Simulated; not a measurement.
A nudged elastic band was laid between two geometries of CH$_{7}$NSSi (11 atoms, charge 0, multiplicity 1).

The calculation used RKS PBE-D4/def2-SVP.

```json
{
  "movable images": "7",
  "climbing image": "yes",
  "spring": "5.0 eV/Å²",
  "optimiser": "quadratic models (default)",
  "start path": "through a guess of the saddle point",
  "force threshold": "0.05 eV/Å",
  "iteration limit": "60",
  "end points": "relaxed"
}
```

Image 0:

```xyz
11
Properties=species:S:1:pos:R:3
C -1.017 1.088 -0.221
Si 0.035 -0.431 0.133
N 1.566 0.129 0.735
S 0.530 -1.580 -1.644
H -1.988 0.790 -0.664
H -1.229 1.655 0.710
H -0.501 1.762 -0.934
H -0.758 -1.376 1.012
H 1.594 0.940 1.358
H 2.297 -0.545 0.974
H -0.463 -2.490 -1.441
```

Image 8:

```xyz
11
Properties=species:S:1:pos:R:3
C -0.925 0.925 0.148
Si 0.048 -0.400 1.185
N 1.604 0.382 1.148
S 0.107 -2.043 -1.401
H -1.849 0.502 -0.298
H -1.251 1.732 0.843
H -0.330 1.403 -0.661
H -0.547 -1.172 -2.221
H 1.865 1.211 0.602
H 2.407 -0.004 1.651
H -1.064 -2.592 -0.976
```

Problem. What changes between the two ends?

Solution. Bonds broken: Si2–S4, Si2–H8. Bonds formed: S4–H8. CH7NSSi becomes CH5NSi + H2S.

Problem. What energy profile does the band end with?

Solution. The run converged. The highest image is number 3 of 0 to 8, 2.23 eV above the first end and 0.25 eV above the last; the last end lies 1.98 eV above the first. Beside the main top the profile has a ripple of under 15 meV (maxima at images 3, 6), which may be a very shallow well or noise. A structure lower than the first end lies on the path between it and the top, so the climb from that side starts below the end, which may itself be a saddle point or a shallow side well. A structure lower than the last end lies on the path between it and the top, so the climb from that side starts below the end, which may itself be a saddle point or a shallow side well. Neighbouring images differ by up to 1.9 eV, so the band resolves the path poorly. A vibrational analysis at the climbing image gives one clearly imaginary mode, 646i cm⁻¹: a first-order saddle point. The orbitals stay closed-shell, which can raise the energy where a bond breaks towards radicals; this wasn't checked here.

```csv
image,path coordinate (Å),energy (eV),Si2–S4 (Å),Si2–H8 (Å),S4–H8 (Å)
0,0.00,0.00,2.17,1.51,2.96
1,0.98,-0.01,2.19,1.51,2.99
2,1.97,0.37,2.24,1.48,2.63
3,2.95,2.23,2.71,1.64,1.73
4,5.23,2.00,3.64,2.53,1.38
5,7.51,1.99,3.41,2.40,1.38
6,9.80,2.00,3.58,2.46,1.38
7,12.08,1.97,3.09,3.25,1.36
8,14.37,1.98,3.06,3.54,1.36
```

Problem. What is the geometry of the highest image?

Solution. 
```xyz
11
Properties=species:S:1:pos:R:3
C -1.028 0.971 -0.153
Si -0.053 -0.394 0.732
N 1.470 0.295 1.161
S 0.374 -1.875 -1.498
H -1.951 0.563 -0.611
H -1.325 1.752 0.578
H -0.423 1.443 -0.955
H -0.085 -1.930 0.165
H 1.875 1.116 0.702
H 2.164 -0.224 1.702
H -0.951 -1.775 -1.803
```

Time of the run: 5.3 min on 2 threads of Arm Neoverse V2 (shared host), peak memory 0.14 GiB.
